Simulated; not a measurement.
Sc II, 20 electrons, occupied as [Ar] 3d1 4s1. Calculated with a radial shooting solver on a logarithmic mesh with Libxc functionals: scalar-relativistic Kohn-Sham, PBE, spin-unpolarised, spherical densities, finite nucleus; Fermi nuclear charge, rms radius 3.5459 fm.

Radial electron density D(r) = 4 pi r^2 rho(r):

```
   r/bohr * D(r) (the largest magnitude, 26.2, reaches the edge; | marks zero)
 0.006075 |    *
  0.00696 |     *
 0.007975 |       *
 0.009063 |         *
  0.01038 |           *
   0.0119 |              *
  0.01352 |                 *
  0.01549 |                    *
  0.01775 |                        *
  0.02033 |                             *
  0.02311 |                                 *
  0.02648 |                                      *
  0.03033 |                                          *
  0.03475 |                                              *
   0.0395 |                                                 *
  0.04525 |                                                   *
  0.05184 |                                                   *
   0.0594 |                                                  *
  0.06751 |                                                *
  0.07734 |                                            *
  0.08861 |                                         *
   0.1007 |                                      *
   0.1154 |                                     *
   0.1322 |                                       *
   0.1514 |                                          *
   0.1721 |                                              *
   0.1972 |                                                   *
   0.2259 |                                                      *
   0.2589 |                                                      *
   0.2942 |                                                  *
   0.3371 |                                          *
   0.3862 |                                *
   0.4389 |                        *
   0.5028 |                 *
   0.5761 |              *
     0.66 |              *
   0.7501 |                *
   0.8594 |                  *
   0.9846 |                  *
    1.128 |                *
    1.282 |             *
    1.469 |         *
    1.683 |     *
    1.928 |   *
    2.191 |  *
    2.511 | *
    2.876 |*
    3.269 |*
    3.745 |*
    4.291 *
    4.916 *
    5.587 *
    6.401 *
    7.334 *
    8.402 *
     9.55 *
```

D(r) has 3 maxima, at r = 0.0502, 0.239, 0.931 bohr, and minima at 0.115, 0.609 bohr, inside which lie 2.14, 10.37 electrons.

Cost: the calculation behind this took 0.08 s on one thread (processor not recorded).
